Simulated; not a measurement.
All-electron atom: the argon ion Ar2+ in [Ne] 3s2 3p4 (the NIST ground configuration). Calculated with a radial shooting solver on a logarithmic mesh with Libxc functionals: non-relativistic Kohn-Sham, PBE, spin-polarised, spherical densities, point nucleus; open shells are filled with parallel spins first.

Normalised radial functions P(r) = r R(r), r in bohr:

r,2p up
0.002797,0.0014
0.003556,0.0023
0.004485,0.0036
0.005701,0.0057
0.007247,0.0091
0.009213,0.0144
0.01162,0.0224
0.01477,0.0352
0.01878,0.0548
0.02387,0.0848
0.0301,0.1276
0.03827,0.1922
0.04865,0.2841
0.06185,0.4105
0.07799,0.5705
0.09915,0.7752
0.126,1.0098
0.1602,1.2497
0.2021,1.4479
0.2569,1.5657
0.3266,1.5459
0.4151,1.3684
0.5236,1.0735
0.6656,0.7145
0.8461,0.3935
1.076,0.1723
1.356,0.0589
1.724,0.0136
2.192,0.0020
2.787,0.0002
3.514,0.0000
4.468,0.0000

2p up: eigenvalue -260.00 eV, 0 radial nodes, <r> = 0.377 bohr, 90 % of the charge inside 0.624 bohr.

Run time: the run behind this took 0.14 s (wall time) on one thread (processor not recorded).
